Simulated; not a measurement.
Q: No2+, 100 electrons, occupied as [Rn] 5f13 7f1 (not the ground configuration). Calculated with a radial shooting solver on a logarithmic mesh with Libxc functionals: scalar-relativistic Kohn-Sham, r2SCAN, spin-unpolarised, spherical densities, finite nucleus; meta-GGA in the generalised Kohn-Sham scheme; Fermi nuclear charge, rms radius 5.9 fm (estimated from 0.836 A^(1/3) + 0.57 fm). Some entries of the table are withheld. Estimate them.

orbital  occ.  eigenvalue (eV)  r(max) (bohr)  <1/r> (bohr^-1)
1s          2        -150123.8            (1)            149.8
2s          2        -29311.66            (2)            35.42
2p          6        -23335.52        0.03612            27.63
3s          2        -7671.506         0.1165            12.90
3p          6        -6046.100         0.1220            10.76
3d         10        -4853.314         0.1005            9.830
4s          2        -2093.819         0.2584            5.650
4p          6        -1564.027         0.2812            4.822
4d         10        -1107.104         0.2838            4.341
4f         14        -651.7415         0.2425            3.995
5s          2        -506.2470         0.5249            2.612
5p          6        -336.4382         0.5889            2.210
5d         10        -178.0817         0.6540            1.865
6s          2         -92.1773          1.096            1.113
6p          6         -52.1879          1.333           0.8594
5f         13         -33.5424         0.7787            1.322
7f          1          -4.0921          11.02           0.1269

A: 
(1) 1s r(max) (bohr): 0.006631
(2) 2s r(max) (bohr): 0.04083

Cost: the calculation behind this took 0.16 s of wall time on one thread (processor not recorded).
